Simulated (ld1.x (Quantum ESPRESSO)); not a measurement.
**Pseudopotential generation for Mg: PAW, LDA (PZ), scalar-relativistic.**

| Quantity | Value |
| --- | --- |
| Element | Mg |
| Generator | ld1.x (Quantum ESPRESSO) 7.5 |
| Type | PAW |
| Functional | LDA (PZ) |
| Relativity | scalar-relativistic |
| Frozen core | [He] |
| Valence charge | 10 |
| Reference configuration | 2s2 2p6 3s0 3p0 (charge +2) |
| Partial waves | 2s (bound): rcut 1.25, rcutus 1.35 bohr; 3s (bound, empty): rcut 1.25, rcutus 1.35 bohr; 2p (bound): rcut 1.05, rcutus 1.20 bohr; 3p (bound, empty): rcut 1.05, rcutus 1.20 bohr; 3d channel at 0.1 Ry: rcut 1.35, rcutus 1.50 bohr |
| Local potential | all-electron potential smoothed inside 1.30 bohr (lloc = -1) |
| Core correction | Bessel-smoothed model core inside 1.10 bohr |
| Augmentation charge | PSQ, radius 1.20 bohr |

All-electron outer shells of the reference configuration (LDA (PZ), scalar-relativistic, ld1.x):

| shell | level (eV) | outermost node (bohr) | outermost maximum (bohr) |
| --- | --- | --- | --- |
| 2s | -99.45 | 0.18 | 0.55 |
| 2p | -66.83 | – | 0.47 |
| 3s | -17.93 | 0.89 | 2.12 |
| 3p | -12.60 | 0.91 | 2.50 |

(1) Does the generator finish with these settings?

Results:

(1) No. ld1.x (Quantum ESPRESSO) 7.5 stopped with "find_q: problem finding q": no Bessel wave vectors were found for the pseudised augmentation function at its matching radius.

Run time: the calculation behind this lasted 0.12 s of wall time on one thread (processor not recorded).
